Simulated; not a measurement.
**Nudged elastic band run: CH$_{7}$B$_{2}$BrSi**

Input:

```yaml
crystal:
  periodic: [false, false, false]
  atoms:
    - { symbol: C, position_ang: [-1.304564, -0.114554, 1.572229] }
    - { symbol: B, position_ang: [-0.029457, -0.50676, 0.854682] }
    - { symbol: B, position_ang: [1.234485, -0.616007, 0.01096] }
    - { symbol: Si, position_ang: [0.702618, 0.203372, -1.730974] }
    - { symbol: Br, position_ang: [-1.232651, 1.361781, -1.704811] }
    - { symbol: H, position_ang: [-1.986247, -0.980081, 1.70825] }
    - { symbol: H, position_ang: [-1.812149, 0.616065, 0.89164] }
    - { symbol: H, position_ang: [-1.134437, 0.386713, 2.548421] }
    - { symbol: H, position_ang: [1.102777, 0.412368, 0.855534] }
    - { symbol: H, position_ang: [2.327812, -1.137429, 0.055402] }
    - { symbol: H, position_ang: [0.506947, -0.878654, -2.760089] }
    - { symbol: H, position_ang: [1.701766, 1.197886, -2.267144] }
basis:
  gaussian: { orbitals: def2-SVP }
hamiltonian:
  xc: lda
neb:
  order_check: false
  images: 7
  f_tol: 0.05
  max_iterations: 60
  final_atoms:
    - { symbol: C, position_ang: [-1.13987834, -0.16340597, 1.78148884] }
    - { symbol: B, position_ang: [-0.57700026, -0.37188543, 0.34816479] }
    - { symbol: B, position_ang: [1.04615023, -0.1413551, -0.06164265] }
    - { symbol: Si, position_ang: [1.21843878, -0.02953467, -2.00953887] }
    - { symbol: Br, position_ang: [0.24811004, 1.80635774, -0.88135385] }
    - { symbol: H, position_ang: [-0.49327809, 0.41423847, 2.47446267] }
    - { symbol: H, position_ang: [-1.16201689, -1.21206578, 2.18033357] }
    - { symbol: H, position_ang: [-2.19050464, 0.19074053, 1.83909485] }
    - { symbol: H, position_ang: [-1.36659693, -0.72597863, -0.52975721] }
    - { symbol: H, position_ang: [2.00739942, 0.09540134, 0.64913263] }
    - { symbol: H, position_ang: [0.14233946, -0.50169964, -2.95097607] }
    - { symbol: H, position_ang: [2.3437372, 0.58388713, -2.80530869] }
  initial_path:
    images:
      - { positions_ang: [[-1.304564, -0.114554, 1.572229], [-0.029457, -0.50676, 0.854682], [1.234485, -0.616007, 0.01096], [0.702618, 0.203372, -1.730974], [-1.232651, 1.361781, -1.704811], [-1.986247, -0.980081, 1.70825], [-1.812149, 0.616065, 0.89164], [-1.134437, 0.386713, 2.548421], [1.102777, 0.412368, 0.855534], [2.327812, -1.137429, 0.055402], [0.506947, -0.878654, -2.760089], [1.701766, 1.197886, -2.267144]] }
      - { positions_ang: [[-1.25834087, -0.2164263, 1.58638079], [-0.01070444, -0.29634758, 0.91691113], [1.17240799, -0.50831521, -0.03145694], [0.69824713, 0.20170323, -1.79504359], [-0.71973162, 1.63384924, -1.86039164], [-1.69845638, -1.11738686, 1.75815999], [-1.83562486, 0.30627816, 0.86454265], [-1.2607438, 0.2882851, 2.5221985], [0.89875797, 0.65824554, 1.05736291], [2.22732095, -1.08009805, 0.07289758], [0.19002243, -0.70544247, -2.6449546], [1.6737455, 0.7803552, -2.41250678]] }
      - { positions_ang: [[-1.21211774, -0.3182986, 1.60053257], [0.00804812, -0.08593517, 0.97914026], [1.11033098, -0.40062341, -0.07387388], [0.69387625, 0.20003446, -1.85911318], [-0.20681223, 1.90591748, -2.01597228], [-1.41066576, -1.25469273, 1.80806998], [-1.85910072, -0.00350869, 0.8374453], [-1.38705059, 0.18985721, 2.49597601], [0.69473893, 0.90412308, 1.25919181], [2.1268299, -1.0227671, 0.09039316], [-0.12690214, -0.53223094, -2.52982019], [1.645725, 0.3628244, -2.55786957]] }
      - { positions_ang: [[-1.16589461, -0.42017089, 1.61468436], [0.02680069, 0.12447725, 1.04136939], [1.04825397, -0.29293162, -0.11629082], [0.68950538, 0.19836569, -1.92318277], [0.30610715, 2.17798571, -2.17155292], [-1.12287515, -1.39199859, 1.85797997], [-1.88257659, -0.31329553, 0.81034796], [-1.51335739, 0.09142931, 2.46975351], [0.4907199, 1.15000062, 1.46102072], [2.02633885, -0.96543615, 0.10788874], [-0.44382671, -0.35901941, -2.41468579], [1.61770449, -0.0547064, -2.70323235]] }
      - { positions_ang: [[-1.11967148, -0.52204319, 1.62883614], [0.04555325, 0.33488967, 1.10359852], [0.98617696, -0.18523982, -0.15870776], [0.6851345, 0.19669692, -1.98725235], [0.81902654, 2.45005395, -2.32713356], [-0.83508453, -1.52930445, 1.90788996], [-1.90605245, -0.62308237, 0.78325061], [-1.63966419, -0.00699859, 2.44353102], [0.28670086, 1.39587816, 1.66284963], [1.9258478, -0.90810519, 0.12538432], [-0.76075128, -0.18580788, -2.29955138], [1.58968399, -0.4722372, -2.84859513]] }
      - { positions_ang: [[-1.12472319, -0.43238389, 1.66699932], [-0.11008513, 0.15819589, 0.91474009], [1.00117028, -0.17426864, -0.13444148], [0.81846057, 0.14013903, -1.99282398], [0.67629741, 2.2891299, -1.96568863], [-0.74963292, -1.04341872, 2.04953314], [-1.72004356, -0.77032822, 1.13252135], [-1.7773743, 0.04243619, 2.29242198], [-0.12662358, 0.86541396, 1.11469792], [1.94623571, -0.65722856, 0.25632139], [-0.5349786, -0.26478082, -2.46240756], [1.77819729, -0.20820611, -2.83777352]] }
      - { positions_ang: [[-1.12977491, -0.34272458, 1.70516249], [-0.2657235, -0.01849788, 0.72588165], [1.0161636, -0.16329746, -0.11017521], [0.95178664, 0.08358113, -1.99839561], [0.53356829, 2.12820585, -1.60424371], [-0.66418131, -0.55753299, 2.19117631], [-1.53403467, -0.91757408, 1.48179209], [-1.91508441, 0.09187097, 2.14131293], [-0.53994803, 0.33494976, 0.56654621], [1.96662361, -0.40635193, 0.38725847], [-0.30920591, -0.34375376, -2.62526373], [1.9667106, 0.05582497, -2.82695191]] }
      - { positions_ang: [[-1.13482663, -0.25306527, 1.74332566], [-0.42136188, -0.19519166, 0.53702322], [1.03115692, -0.15232628, -0.08590893], [1.08511271, 0.02702323, -2.00396724], [0.39083917, 1.96728179, -1.24279878], [-0.5787297, -0.07164726, 2.33281949], [-1.34802578, -1.06481993, 1.83106283], [-2.05279452, 0.14130575, 1.99020389], [-0.95327248, -0.19551443, 0.0183945], [1.98701152, -0.15547529, 0.51819555], [-0.08343323, -0.4227267, -2.7881199], [2.1552239, 0.31985605, -2.8161303]] }
      - { positions_ang: [[-1.13987834, -0.16340597, 1.78148884], [-0.57700026, -0.37188543, 0.34816479], [1.04615023, -0.1413551, -0.06164265], [1.21843878, -0.02953467, -2.00953887], [0.24811004, 1.80635774, -0.88135385], [-0.49327809, 0.41423847, 2.47446267], [-1.16201689, -1.21206578, 2.18033357], [-2.19050464, 0.19074053, 1.83909485], [-1.36659693, -0.72597863, -0.52975721], [2.00739942, 0.09540134, 0.64913263], [0.14233946, -0.50169964, -2.95097607], [2.3437372, 0.58388713, -2.80530869]] }
```

Command:

```bash
$ dft run input.yaml --threads 2 --pin off --max-ram 3072MiB --backend cpu --events-out ev --progress --plain --runs-dir out
```

Output, in part (warnings, iteration lines):

```
NEB end point (image 0): max|allowed force component| = 7.017e-3 eV/Å (the criterion of neb.relax_end_points is 1.000e-2)
NEB end point (image 8): max|allowed force component| = 1.461e-2 eV/Å (the criterion of neb.relax_end_points is 1.000e-2)
NEB iter   1: max|band force component| = 1.329e2 eV/Å  barrier→ = 46.6273 eV  barrier← = 45.9328 eV  Δτ_max = 0.1992 Å  (256 SCF iters)
NEB iter   2: max|band force component| = 2.241e1 eV/Å  barrier→ = 9.5869 eV  barrier← = 8.8923 eV  Δτ_max = 0.1995 Å  (232 SCF iters)
NEB iter   3: max|band force component| = 1.626e1 eV/Å  barrier→ = 5.7438 eV  barrier← = 5.0492 eV  Δτ_max = 0.1983 Å  (209 SCF iters)
NEB iter   4: max|band force component| = 8.270e0 eV/Å  barrier→ = 2.8338 eV  barrier← = 2.1392 eV  Δτ_max = 0.1977 Å  (210 SCF iters)
NEB iter   5: max|band force component| = 3.903e0 eV/Å  barrier→ = 1.7912 eV  barrier← = 1.0966 eV  Δτ_max = 0.2000 Å  (194 SCF iters)
NEB iter   6: max|band force component| = 1.857e0 eV/Å  barrier→ = 1.3201 eV  barrier← = 0.6255 eV  Δτ_max = 0.2000 Å  (202 SCF iters)
NEB iter   7: max|band force component| = 1.042e0 eV/Å  barrier→ = 1.0929 eV  barrier← = 0.3983 eV  Δτ_max = 0.2000 Å  (211 SCF iters)
NEB iter   8: max|band force component| = 4.817e0 eV/Å  barrier→ = 2.3632 eV  barrier← = 1.6686 eV  Δτ_max = 0.1012 Å  (214 SCF iters)
NEB iter   9: max|band force component| = 2.092e0 eV/Å  barrier→ = 1.2443 eV  barrier← = 0.5497 eV  Δτ_max = 0.1979 Å  (200 SCF iters)
NEB iter  10: max|band force component| = 6.528e-1 eV/Å  barrier→ = 0.8772 eV  barrier← = 0.1827 eV  Δτ_max = 0.1959 Å  (209 SCF iters)
NEB iter  11: max|band force component| = 2.522e0 eV/Å  barrier→ = 0.8279 eV  barrier← = 0.1333 eV  Δτ_max = 0.1017 Å  (213 SCF iters)
NEB iter  12: max|band force component| = 1.298e0 eV/Å  barrier→ = 0.7670 eV  barrier← = 0.0724 eV  Δτ_max = 0.1009 Å  (200 SCF iters)
NEB iter  13: max|band force component| = 3.311e-1 eV/Å  barrier→ = 0.6897 eV  barrier← = -0.0049 eV  CI = image 6  Δτ_max = 0.2000 Å  (200 SCF iters)
NEB iter  14: max|band force component| = 6.616e-1 eV/Å  barrier→ = 0.7110 eV  barrier← = 0.0164 eV  CI = image 6  Δτ_max = 0.1011 Å  (198 SCF iters)
NEB iter  15: max|band force component| = 3.399e-1 eV/Å  barrier→ = 0.6784 eV  barrier← = -0.0161 eV  CI = image 6  Δτ_max = 0.1999 Å  (195 SCF iters)
NEB iter  16: max|band force component| = 4.088e-1 eV/Å  barrier→ = 0.6263 eV  barrier← = -0.0683 eV  CI = image 6  Δτ_max = 0.1000 Å  (197 SCF iters)
NEB iter  17: max|band force component| = 3.157e-1 eV/Å  barrier→ = 0.6062 eV  barrier← = -0.0884 eV  CI = image 6  Δτ_max = 0.1004 Å  (200 SCF iters)
NEB iter  18: max|band force component| = 4.091e-1 eV/Å  barrier→ = 0.5855 eV  barrier← = -0.1091 eV  CI = image 6  Δτ_max = 0.0501 Å  (198 SCF iters)
NEB iter  19: max|band force component| = 1.145e-1 eV/Å  barrier→ = 0.5759 eV  barrier← = -0.1187 eV  CI = image 6  Δτ_max = 0.1002 Å  (201 SCF iters)
NEB iter  20: max|band force component| = 1.817e-1 eV/Å  barrier→ = 0.5684 eV  barrier← = -0.1261 eV  CI = image 6  Δτ_max = 0.0501 Å  (197 SCF iters)
NEB iter  21: max|band force component| = 1.524e0 eV/Å  barrier→ = 0.5655 eV  barrier← = -0.1291 eV  CI = image 7  Δτ_max = 0.0501 Å  (202 SCF iters)
NEB iter  22: max|band force component| = 3.222e-1 eV/Å  barrier→ = 0.5737 eV  barrier← = -0.1209 eV  CI = image 6  Δτ_max = 0.0999 Å  (200 SCF iters)
NEB iter  23: max|band force component| = 2.587e-1 eV/Å  barrier→ = 0.5642 eV  barrier← = -0.1303 eV  CI = image 6  Δτ_max = 0.1985 Å  (203 SCF iters)
NEB iter  24: max|band force component| = 2.230e-1 eV/Å  barrier→ = 0.5467 eV  barrier← = -0.1479 eV  CI = image 6  Δτ_max = 0.1979 Å  (196 SCF iters)
NEB iter  25: max|band force component| = 4.366e-1 eV/Å  barrier→ = 0.5624 eV  barrier← = -0.1322 eV  CI = image 6  Δτ_max = 0.0997 Å  (198 SCF iters)
NEB iter  26: max|band force component| = 5.533e-1 eV/Å  barrier→ = 0.5776 eV  barrier← = -0.1170 eV  CI = image 6  Δτ_max = 0.1983 Å  (202 SCF iters)
NEB iter  27: max|band force component| = 9.254e-1 eV/Å  barrier→ = 0.6349 eV  barrier← = -0.0597 eV  CI = image 6  Δτ_max = 0.1985 Å  (199 SCF iters)
NEB iter  28: max|band force component| = 1.298e0 eV/Å  barrier→ = 0.7055 eV  barrier← = 0.0110 eV  CI = image 6  Δτ_max = 0.1972 Å  (196 SCF iters)
NEB iter  29: max|band force component| = 1.395e0 eV/Å  barrier→ = 0.8333 eV  barrier← = 0.1388 eV  CI = image 6  Δτ_max = 0.2000 Å  (197 SCF iters)
NEB iter  30: max|band force component| = 1.753e0 eV/Å  barrier→ = 1.0471 eV  barrier← = 0.3525 eV  CI = image 6  Δτ_max = 0.2000 Å  (205 SCF iters)
NEB iter  31: max|band force component| = 2.202e0 eV/Å  barrier→ = 1.2541 eV  barrier← = 0.5595 eV  CI = image 6  Δτ_max = 0.2000 Å  (199 SCF iters)
NEB iter  32: max|band force component| = 2.309e0 eV/Å  barrier→ = 1.5594 eV  barrier← = 0.8649 eV  CI = image 6  Δτ_max = 0.2000 Å  (204 SCF iters)
NEB iter  33: max|band force component| = 2.822e0 eV/Å  barrier→ = 1.7466 eV  barrier← = 1.0520 eV  CI = image 6  Δτ_max = 0.1996 Å  (204 SCF iters)
NEB iter  34: max|band force component| = 2.958e0 eV/Å  barrier→ = 1.8801 eV  barrier← = 1.1855 eV  CI = image 6  Δτ_max = 0.1993 Å  (202 SCF iters)
NEB iter  35: max|band force component| = 3.035e0 eV/Å  barrier→ = 1.7988 eV  barrier← = 1.1043 eV  CI = image 6  Δτ_max = 0.1978 Å  (204 SCF iters)
NEB iter  36: max|band force component| = 3.147e0 eV/Å  barrier→ = 1.5968 eV  barrier← = 0.9022 eV  CI = image 6  Δτ_max = 0.2000 Å  (206 SCF iters)
NEB iter  37: max|band force component| = 3.008e0 eV/Å  barrier→ = 1.3111 eV  barrier← = 0.6166 eV  CI = image 6  Δτ_max = 0.2000 Å  (200 SCF iters)
NEB iter  38: max|band force component| = 2.642e0 eV/Å  barrier→ = 1.3490 eV  barrier← = 0.6544 eV  CI = image 6  Δτ_max = 0.2000 Å  (203 SCF iters)
NEB iter  39: max|band force component| = 2.901e0 eV/Å  barrier→ = 1.7184 eV  barrier← = 1.0238 eV  CI = image 6  Δτ_max = 0.2000 Å  (203 SCF iters)
NEB iter  40: max|band force component| = 2.869e0 eV/Å  barrier→ = 2.1350 eV  barrier← = 1.4404 eV  CI = image 6  Δτ_max = 0.2000 Å  (201 SCF iters)
NEB iter  41: max|band force component| = 3.080e0 eV/Å  barrier→ = 2.3052 eV  barrier← = 1.6106 eV  CI = image 6  Δτ_max = 0.2000 Å  (203 SCF iters)
NEB iter  42: max|band force component| = 3.186e0 eV/Å  barrier→ = 2.4185 eV  barrier← = 1.7240 eV  CI = image 6  Δτ_max = 0.2000 Å  (201 SCF iters)
NEB iter  43: max|band force component| = 3.233e0 eV/Å  barrier→ = 2.5099 eV  barrier← = 1.8153 eV  CI = image 6  Δτ_max = 0.2000 Å  (202 SCF iters)
NEB iter  44: max|band force component| = 3.237e0 eV/Å  barrier→ = 2.5675 eV  barrier← = 1.8729 eV  CI = image 6  Δτ_max = 0.2000 Å  (199 SCF iters)
NEB iter  45: max|band force component| = 3.201e0 eV/Å  barrier→ = 2.6011 eV  barrier← = 1.9065 eV  CI = image 6  Δτ_max = 0.2000 Å  (200 SCF iters)
NEB iter  46: max|band force component| = 3.122e0 eV/Å  barrier→ = 2.5921 eV  barrier← = 1.8975 eV  CI = image 6  Δτ_max = 0.2000 Å  (202 SCF iters)
NEB iter  47: max|band force component| = 3.078e0 eV/Å  barrier→ = 2.5443 eV  barrier← = 1.8497 eV  CI = image 6  Δτ_max = 0.2000 Å  (196 SCF iters)
NEB iter  48: max|band force component| = 3.213e0 eV/Å  barrier→ = 2.4107 eV  barrier← = 1.7161 eV  CI = image 6  Δτ_max = 0.1995 Å  (201 SCF iters)
NEB iter  49: max|band force component| = 3.319e0 eV/Å  barrier→ = 2.2287 eV  barrier← = 1.5341 eV  CI = image 6  Δτ_max = 0.1995 Å  (198 SCF iters)
NEB iter  50: max|band force component| = 3.384e0 eV/Å  barrier→ = 1.9989 eV  barrier← = 1.3043 eV  CI = image 6  Δτ_max = 0.1996 Å  (202 SCF iters)
NEB iter  51: max|band force component| = 3.363e0 eV/Å  barrier→ = 1.7103 eV  barrier← = 1.0158 eV  CI = image 6  Δτ_max = 0.2000 Å  (199 SCF iters)
NEB iter  52: max|band force component| = 3.023e0 eV/Å  barrier→ = 1.2684 eV  barrier← = 0.5738 eV  CI = image 6  Δτ_max = 0.1983 Å  (199 SCF iters)
NEB iter  53: max|band force component| = 2.204e0 eV/Å  barrier→ = 0.9191 eV  barrier← = 0.2245 eV  CI = image 6  Δτ_max = 0.1994 Å  (199 SCF iters)
NEB iter  54: max|band force component| = 1.503e0 eV/Å  barrier→ = 0.8226 eV  barrier← = 0.1281 eV  CI = image 6  Δτ_max = 0.2000 Å  (200 SCF iters)
NEB iter  55: max|band force component| = 6.189e-1 eV/Å  barrier→ = 0.8180 eV  barrier← = 0.1234 eV  CI = image 7  Δτ_max = 0.1992 Å  (203 SCF iters)
NEB iter  56: max|band force component| = 1.327e0 eV/Å  barrier→ = 0.7828 eV  barrier← = 0.0883 eV  CI = image 7  Δτ_max = 0.1000 Å  (206 SCF iters)
NEB iter  57: max|band force component| = 5.784e-1 eV/Å  barrier→ = 0.7795 eV  barrier← = 0.0849 eV  CI = image 7  Δτ_max = 0.1967 Å  (203 SCF iters)
NEB iter  58: max|band force component| = 2.674e-1 eV/Å  barrier→ = 0.7789 eV  barrier← = 0.0843 eV  CI = image 7  Δτ_max = 0.2000 Å  (199 SCF iters)
NEB iter  59: max|band force component| = 4.934e-1 eV/Å  barrier→ = 0.7769 eV  barrier← = 0.0823 eV  CI = image 7  Δτ_max = 0.0999 Å  (203 SCF iters)
NEB iter  60: max|band force component| = 6.619e-1 eV/Å  barrier→ = 0.7723 eV  barrier← = 0.0777 eV  CI = image 7  Δτ_max = 0.0501 Å  (196 SCF iters)
Error: NEB band did not converge after 60 iterations: max|band force component| = 6.62e-1 eV/Å (threshold 5.0e-2); raise `neb.max_iterations` in a new run, which can start from the last band evaluated (`neb.initial_path`, with `crystal.atoms` and `neb.final_atoms` set to its first and last images), …
```

It did not converge within its limit. The band didn't meet its force threshold, so its energies are provisional: the largest band force was still 0.66 eV/Å, and over the last iterations the top stayed at 0.78 eV. Neighbouring images lie up to 3.0 Å apart, so the band is torn or far too coarse. Inner images lie below an end point, which means an intermediate or an end that isn't the lowest structure nearby.

Final band (atoms are numbered from 1 in the order of the input):

| image | path coordinate (Å) | energy (kJ/mol) | B3–Br5 (Å) | dihedral H9–B3–Si4–H11 (°) |
| --- | --- | --- | --- | --- |
| 0 | 0.00 | 0.0 | 3.60 | -168 |
| 1 | 2.97 | 0.4 | 3.73 | -104 |
| 2 | 5.94 | -1.8 | 3.59 | -66 |
| 3 | 8.91 | -0.6 | 3.61 | -61 |
| 4 | 11.88 | 13.4 | 3.47 | -55 |
| 5 | 14.85 | 9.0 | 3.42 | -24 |
| 6 | 17.82 | 36.0 | 3.26 | 39 |
| 7 | 20.78 | 74.5 | 2.24 | 8 |
| 8 | 23.49 | 67.0 | 2.26 | -10 |

Run time: 9 min on 2 threads of Intel(R) Xeon(R) Platinum 8488C (Sapphire Rapids), with other jobs on the host, peak memory 0.18 GiB.
